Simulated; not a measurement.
Initial-state core-level shifts of neutral thorium when its valence configuration changes from [Rn] 6d2 7s2. Calculated with a radial shooting solver on a logarithmic mesh with Libxc functionals: Dirac Kohn-Sham, PBE, spin-unpolarised, spherical densities, point nucleus; open shells fill j = l - 1/2 first. Shifts are changes of the shell-averaged eigenvalues in eV (positive: less bound).

[
 {"valence": "6d4", "1s": "+2.088", "4p": "+2.176", "4d": "+2.177", "5d": "+2.183"},
 {"valence": "5f1 6d2 7s1", "1s": "+4.656", "4p": "+5.211", "4d": "+5.210", "5d": "+4.799"},
 {"valence": "6d1 7s2 7p1", "1s": "-2.311", "4p": "-2.362", "4d": "-2.362", "5d": "-2.340"},
 {"valence": "6d1.5 7s2 7p0.5", "1s": "-1.143", "4p": "-1.168", "4d": "-1.168", "5d": "-1.159"},
 {"valence": "5f1 6d1 7s2", "1s": "+3.808", "4p": "+4.335", "4d": "+4.332", "5d": "+3.900"},
 {"valence": "6d2 7s1.5 7p0.5", "1s": "-0.503", "4p": "-0.503", "4d": "-0.503", "5d": "-0.498"},
 {"valence": "6d2 7p2", "1s": "-1.917", "4p": "-1.918", "4d": "-1.918", "5d": "-1.899"},
 {"valence": "6d2 7s0.5 7p1.5", "1s": "-1.459", "4p": "-1.460", "4d": "-1.460", "5d": "-1.445"},
 {"valence": "6d2 7s1 7p1", "1s": "-0.989", "4p": "-0.989", "4d": "-0.989", "5d": "-0.979"}
]

Timing: 10 timed runs behind this needed 0.21 to 0.23 s of wall time each (median 0.22 s), on one thread (processor not recorded).
